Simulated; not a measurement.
Reactions of CH6BBrSi, SMILES `C[SiH2]BBr`.

Gas-phase electronic energies from the program, PBE0-D4/def2-TZVP geometries. CCSD(T)/CBS is the MP2 limit (def2-TZVPP, def2-QZVPP) plus CCSD(T) − MP2 in def2-TZVPP, frozen cores. This one scheme is used for every species. Functionals use def2-TZVPP. For Br, Ge outer-core shells are correlated without core-valence functions, which leaves a few kJ/mol of doubt a bond. Scalar relativity is left out up to krypton. One conformer a species, not always the lowest.

| reaction | ωB97M-V (eV) | PBE0-D4 (eV) | PBE-D4 (eV) | HF/CBS(def2) (eV) | CCSD(T)/CBS(def2) (eV) |
| --- | --- | --- | --- | --- | --- |
| `C[SiH2]BBr` + `[OH][GeH2][Br]` → `BrBBr` + `C[SiH2][GeH2][OH]` | -0.13 | -0.16 | -0.21 | 0.07 | -0.16 |
| `C[SiH2]BBr` + `COCC=S` → `COBBr` + `C[SiH2]CC=S` | -2.58 | -2.50 | -2.46 | -2.54 | -2.52 |
| `C[SiH2]BBr` + `CBNC` → `CNBBr` + `CB[SiH2]C` | 0.06 | 0.07 | 0.09 | 0.02 | 0.10 |
| `C[SiH2]BBr` + `BO` → `BBr` + `C[SiH2]BO` | 0.10 | 0.11 | 0.11 | 0.07 | 0.12 |
| `C[SiH2]BBr` + `[F][Al]([F])[Cl]` → `C[SiH2][Al]([F])[Cl]` + `FBBr` | 0.02 | -0.06 | -0.10 | 0.07 | 0.13 |
| `C[SiH2]BBr` + `[SH][Al]([SH])[Cl]` → `Cl[SiH2]BBr` + `[CH3][Al]([SH])[SH]` | 0.64 | 0.65 | 0.62 | 0.67 | 0.66 |

Largest T1 diagnostic: 0.015, for `C[SiH2]CC=S`.

Wall times of runs on species here (4 to 13 atoms): PBE-D4/def2-TZVPP single point (19 runs), 0.75 to 7.5 s each; PBE0-D4/def2-TZVP vibrational analysis (15 runs), 12 s to 5.6 min each. They ran on 2 to 4 threads of various AMD EPYC, Arm Neoverse and Intel Xeon processors (where recorded). Some hosts were shared with other jobs. The program was a development build.
